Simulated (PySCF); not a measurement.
Isomers of C4H11NSSi, one GFN2-xTB conformer each. Single-point energies are computed at PBE0/pcSseg-1 (PySCF, gas phase, no added dispersion term), electronic only.

```csv
SMILES,GFN2-xTB relative energy (kJ/mol)
C=CCN(C)[SiH2]S,128.9
CN[Si@@H]1C[C@H](C)S1,97.1
C=C(C)S[SiH2]NC,131.4
S[SiH2]N1CCCC1,0.0
C/C=C\[Si@H](S)NC,156.1
```

Conformers: `[CH2:1]=[CH:2][CH2:3][N:4]([CH3:5])[SiH2:6][SH:7]` with C1–C2–C3–N4 -119°, C2–C3–N4–C5 -84°, C3–N4–Si6–S7 -23°, N4–Si6–S7–H -54°; `[CH3:1][NH:2][Si@@H:3]1[CH2:4][C@H:5]([CH3:6])[S:7]1` with C1–N2–Si3–C4 -95°, N2–Si3–C4–C5 -117°, Si3–C4–C5–C6 130°, C4–C5–S7–Si3 -8°, N2–Si3–S7–C5 122°; `[CH2:1]=[C:2]([CH3:3])[S:4][SiH2:5][NH:6][CH3:7]` with C1–C2–S4–Si5 0°, C2–S4–Si5–N6 -63°, S4–Si5–N6–C7 -178°; `[SH:1][SiH2:2][N:3]1[CH2:4][CH2:5][CH2:6][CH2:7]1` with H–S1–Si2–N3 48°, S1–Si2–N3–C4 45°, Si2–N3–C4–C5 104°, N3–C4–C5–C6 23°, C4–C5–C6–C7 2°, C5–C6–C7–N3 -26°; `[CH3:1]/[CH:2]=[CH:3]\[Si@H:4]([SH:5])[NH:6][CH3:7]` with C2–C3–Si4–S5 -167°, C3–Si4–S5–H 180°, C3–Si4–N6–C7 -66°.

Q: What does PBE0/pcSseg-1 give for the same structures?

A: 
| SMILES | PBE0/pcSseg-1 E (Eh) | PBE0/pcSseg-1 (kJ/mol) | GFN2-xTB (kJ/mol) | point group |
| --- | --- | --- | --- | --- |
| CN[Si@@H]1C[C@H](C)S1 | -900.94671 | 0.0 | 97.1 | C1 |
| S[SiH2]N1CCCC1 | -900.94564 | 2.8 | 0.0 | C1 |
| C/C=C\[Si@H](S)NC | -900.93741 | 24.4 | 156.1 | C1 |
| C=C(C)S[SiH2]NC | -900.92258 | 63.3 | 131.4 | C1 |
| C=CCN(C)[SiH2]S | -900.91136 | 92.8 | 128.9 | C1 |

GFN2-xTB puts S[SiH2]N1CCCC1 lowest instead; measured from each level's own lowest isomer, the values differ by up to 131.7 kJ/mol (C/C=C\[Si@H](S)NC: 156.1 against 24.4). As drawn, the lowest has a four-membered ring, an N–H bond and an Si–C bond, which the highest lacks; the highest has an S–H bond and a C=C bond outside aromatic rings, which the lowest lacks. Neighbours about 10 kJ/mol apart or less (CN[Si@@H]1C[C@H](C)S1 and S[SiH2]N1CCCC1) can change places with a better method, another conformer or zero-point energy.

Q: Which frontier levels, dipoles and rotational constants go with these structures?

A: 
```csv
SMILES,"HOMO (eV, PBE0/pcSseg-1)",LUMO (eV),dipole (D),"A, B, C (MHz)"
CN[Si@@H]1C[C@H](C)S1,-6.55,0.28,2.45,"3476, 1075, 966.8"
S[SiH2]N1CCCC1,-6.71,0.49,2.51,"3898, 1039, 915.5"
C/C=C\[Si@H](S)NC,-6.75,-0.37,2.90,"2140, 1184, 821.6"
C=C(C)S[SiH2]NC,-6.35,0.18,1.95,"3427, 963.9, 824.8"
C=CCN(C)[SiH2]S,-6.54,-0.01,2.44,"1929, 1460, 893.8"
```

Time and hardware: 5 timed runs behind this (PBE0/pcSseg-1 NMR shielding; inputs of 18 atoms) took 23 to 82 s of wall time each (median 75 s), on one thread of various Arm Neoverse and Intel Xeon processors. The hosts were shared with other jobs.
